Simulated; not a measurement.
The aim was a calculation of CH2Cl (SMILES [CH2-]Cl), charge -1, singlet, at a GFN2-xTB geometry (a gas-phase anion, which may not be bound at this level) with MP2/def2-SVP.

The input:
Input:
```yaml
crystal:
  periodic: [true, true, true]
  atoms:
    - {symbol: C, position_ang: [0.00376299, 0.16217920, -1.24958859]}
    - {symbol: Cl, position_ang: [-0.00156201, 0.00018286, 0.61906895]}
    - {symbol: H, position_ang: [0.88406358, -0.49140260, -1.51109367]}
    - {symbol: H, position_ang: [-0.88008742, -0.48478128, -1.51554685]}
basis:
  gaussian:
    orbitals: def2-SVP
total_charge: -1
magnetization: {spin_polarized: false}
correlation: {method: mp2}
```

It wrote (shortened):

```
Error: YAML parse error: error: line 2 column 3: crystal: missing field `lattice` (a structure is typed as `lattice` and `atoms`, a molecule's as `atoms` in Å alone, or read from a run's directory, `checkpoint`)
 --> <input>:2:3
  |
1 | crystal:
2 |   periodic: [true, true, true]
  |   ^ crystal: missing field `lattice` (a structure is typed as `lattice` and `atoms`, a molecule's as `atoms` in Å alone, or read from a run's directory, `checkpoint`)
3 |   atoms:
4 |     - {symbol: C, position_ang: [0.00376299, 0.16217920, -1.2495885…
  |
```

Question: Diagnose this run.

Answer: periodic was left true beside a Gaussian basis. The program stops before any SCF cycle: `Error: YAML parse error: error: line 2 column 3: crystal: missing field 'lattice' (a structure is typed as 'lattice' and 'atoms', a molecule's as 'atoms' in Å alone, or read from a run's directory, 'checkpoint')`. Mend: periodic: [false, false, false].
```diff
 crystal:
-  periodic: [true, true, true]
+  periodic: [false, false, false]
   atoms:
```
The mended run converges to -498.54028 Eh.
